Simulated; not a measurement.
**Reading a saddle point**

A first-order saddle point of C5H12Ga, doublet, PBE0-D4/def2-TZVP, with one imaginary mode of 1185i cm⁻¹:

H1  (1.446, -0.736, -0.486)
C2  (1.638, 0.191, 0.329)
Ga3  (-0.150, 0.958, 0.575)
C4  (-1.356, 0.178, 1.931)
C5  (-0.772, 2.422, -0.593)
C6  (1.192, -1.849, -1.382)
C7  (0.033, -2.432, -1.196)
H8  (2.079, -0.323, 1.184)
H9  (2.381, 0.812, -0.173)
H10  (-1.064, -0.838, 2.207)
H11  (-2.395, 0.169, 1.593)
H12  (-1.321, 0.787, 2.841)
H13  (-1.390, 2.002, -1.394)
H14  (0.054, 2.961, -1.061)
H15  (-1.395, 3.134, -0.047)
H16  (1.972, -2.054, -2.106)
H17  (-0.302, -3.267, -1.811)
H18  (-0.650, -2.114, -0.411)
(Å)

Basis: def2-TZVPP and def2-QZVPP; cores frozen in the correlated methods; orbitals are unrestricted. Filled d shells of the heavier atoms are correlated. The def2 sets are not built for correlating such inner shells, so the correlated values are less sure here. Extrapolation: Hartree–Fock as exp(−7.88 √X), correlation as X^−2.97.

Task: Which contacts change along the imaginary mode, and what lies on either side? (Judge from chemistry; the calculation decides.)

Result: The calculation gives: The step is C₃H₉Ga ([CH3][Ga]([CH3])[CH3]) + C₂H₃ ([CH][CH2]) → C₃H₈Ga ([CH2][Ga]([CH3])[CH3]) + C₂H₄ (C=C), with the molecules in contact on both sides. Shortening one way: H1–C6; lengthening the same way: H1–C2.
```tsv
pair	one side (Å)	saddle (Å)	other side (Å)
H1–C6	3.69	1.45	1.08
H1–C2	1.09	1.25	3.06
```

Task: Which side is lower, and how far does the saddle lie above each? (An estimate is asked for; the value comes from the calculation.)

Result: By the calculation: The side with H1–C6 short is lower by 12.12 kcal/mol; the saddle lies 26.51 kcal/mol above it and 14.39 kcal/mol above the other (CCSD(T) at an estimated basis limit (MP2 extrapolated from triple and quadruple zeta, plus CCSD(T) − MP2 in triple zeta); electronic energies).

No T1 diagnostic of these runs exceeds 0.024. ⟨S²⟩ of the unrestricted Hartree–Fock references: 0.78 to 0.96 (a pure state has 0.75). The unrestricted reference is spin-contaminated, which hurts MP2 most.

Labels in which every atom is bracketed show which atoms are joined, not bond orders.

For scale, one of the runs: CCSD(T)/def2-TZVPP, 371 basis functions, launched by `dft run in.yaml --threads 4 --pin off --events-out ev --progress --plain --max-ram 63488MiB --backend cuda --devices 0, --max-vram 37GiB`. Time: 49 s of wall clock on 4 CPU threads of an AMD EPYC 7R13 and a share of one NVIDIA H100; the host was shared. Peak host memory: 2.6 GiB.
